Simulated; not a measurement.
These are the eigenvalues of the occupied orbitals of an atom or ion with whole-number occupations (hartree). All-electron calculation, Dirac Kohn-Sham, BLYP, spin-unpolarised, spherical densities, finite nucleus; Fermi nuclear charge, rms radius of each element as measured or else 0.836 A^(1/3) + 0.57 fm. Program: a radial shooting solver on a logarithmic mesh with Libxc functionals.

orbital  eigenvalue
1s1/2     -4848.221
2s1/2     -1113.688
2p1/2     -1087.076
2p3/2     -919.4191
3s1/2     -436.5439
3p1/2     -426.3623
3p3/2     -381.6475
7p1/2     -66.88800

Which element is it, and in what charge state? The configuration may be excited. Open shells, if any, fill j = l - 1/2 first.

Answer. Z = 95, americium, charge +76: Am76+ in [Ar] 7p1. The list shows which subshells hold electrons but not how many an open one holds; the 1s level, -4848.2 hartree, gives Z - s = 98.5 by -(Z - s)^2/2, which with screening and relativity narrows Z to a few neighbours, and the depths of the outer levels then fix element, charge and occupations together.

Time and hardware: the run behind this took 0.38 s (wall time) on one thread (processor not recorded).
